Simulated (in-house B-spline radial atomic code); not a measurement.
Binding energies in At+

NIST's tabulated ground configuration is [Xe] 4f14 5d10 6s2 6p4; each binding energy is the energy of the ion with one electron taken from that subshell, relaxed, less that of the parent. Computed with an all-electron radial atomic-structure program (B-spline basis): Dirac-Hartree-Fock, average of configuration, Fermi nucleus of rms radius 5.53912 fm. Energies include first-order Breit, QED and recoil terms.

```tsv
subshell	X-ray name	binding energy (eV)	-ε (eV)	relaxation (eV)
1s	K	95736.4	96393.5	98.2
2s	L1	17505.1	17637.9	59.0
3s	M1	4337	4385.5	33.2
3d3/2	M4	2920.6	2961.5	35.4
4s	N1	1062.9	1081.1	14.7
4d3/2	N4	548.6	562.6	13.4
4d5/2	N5	521.1	534.3	12.9
4f5/2	N6	223	235.9	13.2
4f7/2	N7	216.7	229.2	13.0
5s	O1	216.2	221.8	5.0
5d3/2	O4	57.83	61.11	3.30
5d5/2	O5	53.9	56.94	3.12
6s	P1	32.77	33.61	0.76
6p	-	18.1	18.59	0.48
```

Relaxation = -ε minus the binding energy without Breit, QED and recoil terms.

Emission lines follow as differences of binding energies, with λ = 12398.42 eV·Å / E:

```json
{"line": "M4-N6", "holes": "3d3/2 → 4f5/2", "energy (eV)": "2697.6", "wavelength (Å)": "4.5961"}
```

Question: What does it cost to remove both a 4f7/2 and a 5d5/2 electron?

Answer: 288.61 eV, which is 17.97 eV more than the two single binding energies together.

Question: What does it cost to remove both a 4d3/2 and a 4f7/2 electron?

Answer: 799.16 eV, which is 33.87 eV more than the two single binding energies together.

Question: What does it cost to remove two 1s electrons?

Answer: 193220 eV, which is 1751 eV more than the two single binding energies together.

Cost: 37 timed runs behind this needed 1.2 to 1.8 s of wall time each (median 1.5 s), on one thread (processor not recorded).
